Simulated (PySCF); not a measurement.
Members of one family of related compounds. Computed with TDDFT CAM-B3LYP/def2-SVPD, vertical, gas phase, core orbitals frozen in the response in PySCF. Geometries: PBE0-D3(BJ)/def2-SVP; one conformer of each isolated species. Triplets are in the Tamm–Dancoff approximation. 'Strongest' means the level of largest summed f among the lowest 10 singlets; it needn't be the same kind of state in each. Atoms past krypton carry core potentials; spin–orbit coupling is left out.

Task: Rank by computed lowest singlet excitation energy, highest first.
A. `[H]B([H])SC`
B. `[H]B([H])C#N`
C. `[H]B([H])N=C=S`
D. `BCC`
E. `[H]B([H])C[SiH3]`
F. `[H]B([H])[SiH3]`
G. `[H]B([H])I`
H. `[H]B([H])OC`

Result: H (6.33 eV), A (6.10 eV), E (5.89 eV), D (5.74 eV), B (4.54 eV), F (4.27 eV), G (3.98 eV), C (3.49 eV).

```
          SMILES  S1 (eV)  f (strongest)  first f ≥ 0.01 (nm)  strongest (eV)  T1 (eV)    S1 mainly
     [H]B([H])OC     6.33           0.15                  150            8.29     5.74    H→L (97%)
     [H]B([H])SC     6.10           0.17                  201            6.17     4.49  H-1→L (93%)
[H]B([H])C[SiH3]     5.89           0.15                  200            8.34     5.24  H-1→L (92%)
     [H]B([H])CC     5.74           0.13                  152            9.37     5.09  H-1→L (76%)
    [H]B([H])C#N     4.54           0.49                  202            9.36     4.11    H→L (98%)
 [H]B([H])[SiH3]     4.27           0.42                  182            8.76     3.43    H→L (97%)
      [H]B([H])I     3.98           0.17                  229            7.78     3.74    H→L (99%)
  [H]B([H])N=C=S     3.49           1.16                  257            6.91     3.28    H→L (96%)
```

H and L stand for HOMO and LUMO.

- `[H]B([H])OC`: Löwdin shares by element: HOMO oxygen 33%, hydrogen 31% or more, boron 28%; LUMO boron 46%, oxygen 27%, hydrogen 24% or more.
- `[H]B([H])SC`: Löwdin shares by element: HOMO sulfur 64%, boron 17%, carbon 11%; LUMO boron 49%, sulfur 28%, hydrogen 19% or more.
- `[H]B([H])C[SiH3]`: Löwdin shares by element: HOMO carbon 37%, silicon 19%, boron 19%, hydrogen 12% or more; LUMO boron 45%, carbon 14%, silicon 13%, hydrogen 9% or more (atoms not listed hold the other 18%).
- `[H]B([H])CC`: Löwdin shares by element: HOMO carbon 45%, boron 28%, hydrogen 8% or more (atoms not listed hold the other 19%); LUMO boron 51%, hydrogen 21% or more, carbon 10% or more (atoms not listed hold the other 18%).
- `[H]B([H])C#N`: Löwdin shares by element: HOMO nitrogen 40%, carbon 29%, boron 16%, hydrogen 8% or more; LUMO boron 48%, carbon 20%, nitrogen 17%, hydrogen 8% or more.
- `[H]B([H])[SiH3]`: Löwdin shares by element: HOMO boron 39%, silicon 33%, hydrogen 14% or more; LUMO boron 56%, hydrogen 19% or more, silicon 19%.
- `[H]B([H])I`: Löwdin shares by element: HOMO iodine 81%, boron 13%; LUMO boron 57%, iodine 24%, hydrogen 19%.
- `[H]B([H])N=C=S`: Löwdin shares by element: HOMO sulfur 52%, nitrogen 20%, carbon 15%, boron 6%; LUMO boron 34%, sulfur 20%, carbon 17%, nitrogen 16%.

Timing: 8 timed runs behind this (TDDFT CAM-B3LYP/def2-SVPD; inputs of 4 to 10 atoms) needed 2.5 to 25 s of wall time each (median 5.5 s), on one thread (processor not recorded).
